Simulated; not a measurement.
Consider the β-hydride elimination: `C[CH2][Al]([OH])[O]C` → `C[CH2][AlH][OH]` + `C=O`.

Program: an electronic-structure code. Geometries: PBE0-D4/def2-TZVP. ΔE: electronic, gas phase. CCSD(T)/CBS adds triple-zeta CCSD(T) − MP2 to the extrapolated MP2 energy (def2 sets, frozen cores). This one scheme is used for every species. DFT in def2-TZVPP. One conformer a species, not always the lowest.

| level | ΔE (kJ/mol) |
| --- | --- |
| ωB97X-V | 244.2 |
| r2SCAN0 | 257.2 |

(1) What does CCSD(T)/CBS give? (Best estimate.)

(2) What do rigid-rotor, harmonic-oscillator terms from PBE0-D4/def2-TZVP frequencies (298.15 K, 1 bar) make of the CCSD(T)/CBS value? (Best estimate.)

Largest T1 diagnostic among the species: 0.015.

Answers

(1) Computed: +244.4 kJ/mol. The listed levels differ from it by -0.2, 12.8 kJ/mol.

(2) Computed: ΔZPE = -24.0 kJ/mol, ΔH = +222.3 kJ/mol, ΔS = 142 J/(mol·K), ΔG = +179.9 kJ/mol. Modes under 50 cm⁻¹ make the entropy rough.

The D4 term adds +11.5 kJ/mol with B3LYP and +6.7 kJ/mol with PBE0; it sums over pairs of atoms, weighted by their polarisabilities, and B3LYP, whose exchange is more repulsive, gets the larger term. Leaving LDA and LC-ωPBE aside and taking each functional with its dispersion term where it has one, the values, not all of them listed here, spread over 36.7 kJ/mol, from BLYP-D4 to r2SCAN0-D4. LDA lies +48.8 kJ/mol from PBE without D4. From PBE to PBE0 (25 % exact exchange), in def2-TZVPP and without D4, ΔE moves by +14.9 kJ/mol.

B3LYP here is the variant with VWN-RPA as its local correlation; programs differ in this.

CCSD(T)/CBS has its own doubt, a few kJ/mol and more with outer-core shells, so smaller differences from it don't rank the levels.

Wall-clock times of runs on species here (4 to 15 atoms): BLYP-D4/def2-TZVPP single point (3 runs), 0.35 to 3.5 s each on 2 threads, plus one NVIDIA H100 GPU for one of the runs; PBE0-D4/def2-TZVP vibrational analysis (3 runs), 4 s to 2.3 min each on 2 threads, plus one NVIDIA H100 GPU for one of the runs. The processor was AMD EPYC 7R13 (where recorded). Some hosts and some GPUs were shared, and the program was a development build.
